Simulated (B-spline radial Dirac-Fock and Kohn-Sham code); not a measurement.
**Form factor and incoherent scattering function of Es⁴⁴⁺**

System: Es⁴⁴⁺ in the configuration 1s2 2s2 2p6 3s2 3p6 3d10 4s2 4p6 4d10 4f9.

Input of the calculation (task.json; shells as n, l, electrons):

```json
{"items": [{
  "Z": 99,
  "q": 44,
  "cfg": [[1, 0, 2], [2, 0, 2], [2, 1, 6], [3, 0, 2], [3, 1, 6], [3, 2, 10], [4, 0, 2], [4, 1, 6], [4, 2, 10], [4, 3, 9]],
  "A": 252,
  "rrms": 5.8505,
  "do": ["scatter"],
  "s": [0.0, 0.08, 0.1, 0.13, 0.16, 0.2, 0.24, 0.3, 0.37, 0.45, 0.56, 0.69, 0.85, 1.04, 1.29, 1.59, 1.96, 2.41, 2.98, 3.67, 4.53, 5.58, 6.88],
  "pz": [0, 0.1, 0.2, 0.3, 0.4, 0.5, 0.6, 0.8, 1.0, 1.2, 1.4, 1.6, 1.8, 2.0, 2.5, 3.0, 4.0, 5.0, 7.0, 10.0, 15.0, 20.0, 30.0, 40.0, 60.0, 100.0],
  "hv_scatter": [1000, 5000, 8047.8, 10000, 50000, 100000, 200000, 500000]
}]}
```

Launch: `python xray_run.py task.json out`

These are calculated numbers from a radial finite-basis atomic code; the model is configuration-average Dirac-Fock orbitals. f₀ is the Fourier transform of the spherical electron density, S the Waller-Hartree incoherent function, and s = sin θ/λ.

| s (Å⁻¹) | f₀ | S |
| --- | --- | --- |
| 0 | 55.000 | 0.000 |
| 0.08 | 54.858 | 0.102 |
| 0.1 | 54.779 | 0.159 |
| 0.13 | 54.627 | 0.268 |
| 0.16 | 54.437 | 0.405 |
| 0.2 | 54.124 | 0.629 |
| 0.24 | 53.744 | 0.899 |
| 0.3 | 53.056 | 1.387 |
| 0.37 | 52.083 | 2.071 |
| 0.45 | 50.766 | 2.987 |
| 0.56 | 48.648 | 4.435 |
| 0.69 | 45.784 | 6.349 |
| 0.85 | 41.922 | 8.861 |
| 1.04 | 37.180 | 11.868 |
| 1.29 | 31.254 | 15.610 |
| 1.59 | 25.295 | 19.614 |
| 1.96 | 20.071 | 23.903 |
| 2.41 | 16.294 | 28.405 |
| 2.98 | 13.588 | 33.119 |
| 3.67 | 11.142 | 37.405 |
| 4.53 | 8.489 | 41.131 |
| 5.58 | 6.302 | 44.308 |
| 6.88 | 4.996 | 47.060 |

f₀ starts at the number of electrons, 55, and has fallen to half at s ≈ 1.48 Å⁻¹. The sum of ⟨r²⟩ over the electrons is 3.008 bohr².
